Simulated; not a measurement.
The numbers below are computed, except where a source is named.
Species: Eu. Configuration: [Xe] 4f7 6p2 (not the ground configuration).

Code: a radial shooting solver on a logarithmic mesh with Libxc functionals. Model: scalar-relativistic Kohn-Sham, SCAN, spin-polarised, spherical densities, finite nucleus; open shells are filled with parallel spins first (spin-orbit coupling, left out, can overturn this in heavy ions); meta-GGA in the generalised Kohn-Sham scheme; Fermi nuclear charge, rms radius 5.1115 fm.

Energy parts (eV):
total: -295114.26
kinetic: 316140.93
electron-nucleus: -719182.61
Hartree: 114554.60
exchange-correlation: -6627.19

Orbitals (lengths in bohr, moments of r in powers of bohr; r(max) is where P^2 peaks):
orbital  occ.  eigenvalue (eV)   <1/r>   r(max)
1s up       1        -48436.77   70.22  0.01420
1s down     1        -48436.76   70.22  0.01420
2s up       1        -7976.496   16.29  0.08047
2s down     1        -7976.401   16.29  0.08047
2p up       3        -7102.796   15.23  0.06514
2p down     3        -7102.725   15.23  0.06514
3s up       1        -1766.427   5.975   0.2285
3s down     1        -1763.631   5.984   0.2284
3p up       3        -1492.533   5.617   0.2243
3p down     3        -1489.652   5.625   0.2241
3d up       5        -1126.488   5.322   0.1841
3d down     5        -1124.138   5.330   0.1839
4s up       1        -358.2197   2.503   0.5280
4s down     1        -351.4342   2.500   0.5274
4p up       3        -267.6997   2.303   0.5508
4p down     3        -260.8493   2.300   0.5503
4d up       5        -141.4299   2.024   0.5737
4d down     5        -134.3630   2.019   0.5734
4f up       7          -6.7798   1.427   0.5923
5s up       1         -48.4601  0.9657    1.222
5s down     1         -46.0757  0.9329    1.251
5p up       3         -27.0087  0.8082    1.395
5p down     3         -25.1844  0.7849    1.422
6p up       2          -2.5570  0.2292    4.646

The highest occupied level is 6p up at -2.557 eV. Summed over all electrons, <r^2> = 105.4 bohr^2, which gives a Langevin (diamagnetic) susceptibility term of -83.5 x 10^-6 cm^3/mol.

Empty levels of this run are not shown, since the potential may be unsettled where no density lies.

Time and hardware: the calculation behind this needed 0.23 s of wall time on one thread (processor not recorded).
